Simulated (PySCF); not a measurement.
Isomers of C2H10AlAs, mass 135.981 u with the commonest isotopes. Method used: PBE0-D3(BJ)/def2-SVP geometry optimisation, gas phase in PySCF. One conformer each, none proved a minimum here; rigid rotors.

**Question.** Order these by out-of-plane moment Σ m c² = (Ia + Ib − Ic)/2, largest first.
A. `[CH3:1][CH2:2][AsH2+:3][AlH3-:4]` with C1–C2–As3–Al4 180°
B. `[H][As+:4]([H])([H])[AlH-:2]([CH3:1])[CH3:3]` with C1–Al2–As4–H 60° and -62° and 179°
C. `[CH3:1][CH2:2][AlH2-:3][AsH3+:4]` with C1–C2–Al3–As4 -56°

**Answer.** B (21.46 u·Å²), C (15.31 u·Å²), A (9.56 u·Å²).

**Question.** Order these by rotational constant C, smallest first.
A. `[H][As+:4]([H])([H])[AlH-:2]([CH3:1])[CH3:3]` with C1–Al2–As4–H 60° and -62° and 179°
B. `[CH3:1][CH2:2][AlH2-:3][AsH3+:4]` with C1–C2–Al3–As4 -56°
C. `[CH3:1][CH2:2][AsH2+:3][AlH3-:4]` with C1–C2–As3–Al4 180°

**Answer.** B (1267 MHz), A (1304 MHz), C (1331 MHz).

**Question.** Order these by rotational constant A, smallest first.
A. `[H][As+:4]([H])([H])[AlH-:2]([CH3:1])[CH3:3]` with C1–Al2–As4–H 60° and -62° and 179°
B. `[CH3:1][CH2:2][AlH2-:3][AsH3+:4]` with C1–C2–Al3–As4 -56°
C. `[CH3:1][CH2:2][AsH2+:3][AlH3-:4]` with C1–C2–As3–Al4 180°

**Answer.** A (4184 MHz), B (4727 MHz), C (9118 MHz).

```json
{"SMILES": "C[CH2][AlH2-][AsH3+]", "point group": "C1", "Ia (u·Å²)": "106.92", "Ib (u·Å²)": "322.52", "Ic (u·Å²)": "398.82", "κ": "-0.83", "μa (D)": "2.73", "μb (D)": "2.34", "μc (D)": "0.48"}
{"SMILES": "[CH3][AlH-]([CH3])[AsH3+]", "point group": "near Cs", "Ia (u·Å²)": "120.80", "Ib (u·Å²)": "309.56", "Ic (u·Å²)": "387.44", "κ": "-0.77", "μa (D)": "3.26", "μb (D)": "0.03", "μc (D)": "1.21"}
{"SMILES": "CC[AsH2+][AlH3-]", "point group": "–", "Ia (u·Å²)": "55.43", "Ib (u·Å²)": "343.28", "Ic (u·Å²)": "379.59", "κ": "-0.96", "μa (D)": "5.09", "μb (D)": "0.84", "μc (D)": "0.00"}
```

Cost: 3 timed runs behind this (PBE0-D3(BJ)/def2-SVP geometry optimisation; inputs of 14 atoms) took 2.3 to 4.4 min of wall time each, on one thread of Arm Neoverse N1 (where recorded). Some hosts were shared with other jobs.
